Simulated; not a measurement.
A series at Ga: from `[SH][Ga]([SH])[SH]`, ligands are replaced one by one, each step taking up CH₃OH and setting free H₂S; n counts the steps. PBE0-D4/def2-TZVP geometries. Each molecule was computed in one conformer, which needn't be the lowest.

```tsv
n	molecule	HOMO energy, ωB97M-V/def2-TZVPP (eV)
0	`[SH][Ga]([SH])[SH]`	?
1	`C[O][Ga]([SH])[SH]`	-9.85
2	`C[O][Ga]([SH])[O]C`	-9.96
3	`C[O][Ga]([O]C)[O]C`	-10.22
```

Task: By hand: fit a straight line y = ȳ + b (n − n̄) to the 3 given rows and predict n = 0.

Result: n̄ = 2.000, ȳ = -10.010; Σ(n − n̄)(y − ȳ) = -0.370, Σ(n − n̄)² = 2.000, so b = -0.185 eV a step. Prediction: -10.010 + (-0.185) × (-2.000) = -9.64 eV.

Task: By hand: compare with the computed value, -9.84 eV, and give the steps along the whole series.

Result: The line misses by -0.20 eV (computed minus predicted). Steps: -0.01, -0.11, -0.26 eV.

One step carries most of the change, so a line is a poor guide. The highest orbital can change its character along such a series. The miss is 52.6 % of the series' range.

Wall times of runs on species here: PBE0-D4/def2-TZVP vibrational analysis (2 runs), 72 s to 2.2 min each. They ran on 2 to 4 threads of AMD EPYC 7R13 (where recorded), plus one NVIDIA H100 GPU for one of the runs. Some shared hosts and GPUs; development build.
